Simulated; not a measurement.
Results of a calculation; reference values are marked as such.
Species: Am10+. Configuration: [Xe] 4f14 5d10 6s1 6p6 (not the ground configuration). Code: a radial shooting solver on a logarithmic mesh with Libxc functionals. Model: scalar-relativistic Kohn-Sham, BLYP, spin-polarised, spherical densities, finite nucleus; open shells are filled with parallel spins first (spin-orbit coupling, left out, can overturn this in heavy ions); Fermi nuclear charge, rms radius 5.9048 fm.

X-ray form factor f0, the Fourier transform of the density (f0(0) = 85):

sin(theta)/lambda (1/angstrom),f0 (electrons)
0.05,84.441
0.1,82.827
0.15,80.335
0.2,77.217
0.25,73.740
0.3,70.146
0.4,63.266
0.5,57.257
0.6,52.099
0.8,43.570
1,36.860
1.25,30.495
1.5,25.563
2,18.548

The calculation behind this took 0.44 s on one thread (processor not recorded).
